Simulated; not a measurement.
Isolated molecules relaxed with PBE0-D4/def2-TZVP; ΔE leaves out vibrations. CCSD(T)/CBS is the MP2 limit (def2-TZVPP, def2-QZVPP) plus CCSD(T) − MP2 in def2-TZVPP, frozen cores. Functionals use def2-TZVPP. One conformer a species, not always the lowest.

Reaction (ligand exchange at the Al–O bond): `[AlH2][O]B1CC1` + `CCN` → `CC[NH][AlH2]` + `OB1CC1`

```csv
level,ΔE (kcal/mol)
ωB97X-V,10.6
B2PLYP,11.2
CCSD/def2-TZVPP,10.9
MP2/def2-QZVPP,10.6
```

**Question.** What does CCSD(T)/CBS give? (Estimate.)

**Answer.** The calculation gave: +10.7 kcal/mol. The listed levels differ from it by -0.1, 0.5, 0.2, -0.1 kcal/mol.

Largest T1 diagnostic among the species: 0.013.

From PBE to PBE0 (25 % exact exchange), in def2-TZVPP and without D4, ΔE moves by +0.9 kcal/mol. In def2-TZVPP, CCSD(T) changes the Hartree–Fock value by −4.3 kcal/mol (the triples alone add −0.7 kcal/mol) and MP2 changes it by −4.4 kcal/mol.

CCSD(T)/CBS has its own doubt, a few kJ/mol and more with outer-core shells, so smaller differences from it don't rank the levels.

Wall-clock times of runs on species here: CCSD(T)/def2-TZVPP single point (4 runs), 17 s to 10 min each. They ran on 2 to 4 threads of various AMD EPYC and Arm Neoverse processors (where recorded). Some shared hosts; development build.
